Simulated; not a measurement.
Au(NCMe)H (C₂H₄AuN), relaxed as a singlet with RKS B3LYP-D4/def2-SVP, starting from the GFN2-xTB geometry. Force threshold 0.02 eV/Å.

In the def2 sets Au takes a core potential; there is no spin–orbit coupling.

Start:

```xyz
8

Au   -1.6686   -1.3745    1.8401
N    -0.5484   -0.4217    0.5882
C     0.1346    0.1243   -0.1566
C     0.9828    0.8086   -1.0828
H     1.2888    0.1244   -1.8743
H     1.8679    1.1788   -0.5649
H     0.4444    1.6489   -1.5214
H    -2.5014   -2.0888    2.7717
```

| step | energy (eV) | largest force component (eV/Å) | SCF passes |
| --- | --- | --- | --- |
| 1 | -7321.2358 | 4.003 | 25 |
| 2 | -7321.6769 | 0.884 | 31 |
| 3 (rejected) | -7321.5669 | 7.072 | 31 |
| 4 | -7321.7085 | 0.291 | 31 |
| 5 | -7321.7218 | 0.074 | 31 |
| 6 | -7321.7221 | 0.004 | 32 |

Force components are those of the run's own axes.

End:

| atom | x (Å) | y (Å) | z (Å) |
| --- | --- | --- | --- |
| Au1 | -1.7537 | -1.4471 | 1.9341 |
| N2 | -0.5108 | -0.4129 | 0.5586 |
| C3 | 0.1690 | 0.1452 | -0.1896 |
| C4 | 1.0262 | 0.8471 | -1.1320 |
| H5 | 1.3390 | 0.1638 | -1.9359 |
| H6 | 1.9214 | 1.2254 | -0.6157 |
| H7 | 0.4831 | 1.6956 | -1.5746 |
| H8 | -2.6741 | -2.2172 | 2.9550 |

By distances, no bond broke or formed. The bond that changes most is Au1–N2, from 1.93 to 2.12 Å (atoms count from 1).

No frequencies were taken in this run, so the end may be a saddle point.

Run time 11 s (4 threads of Arm Neoverse V1 on a shared host).
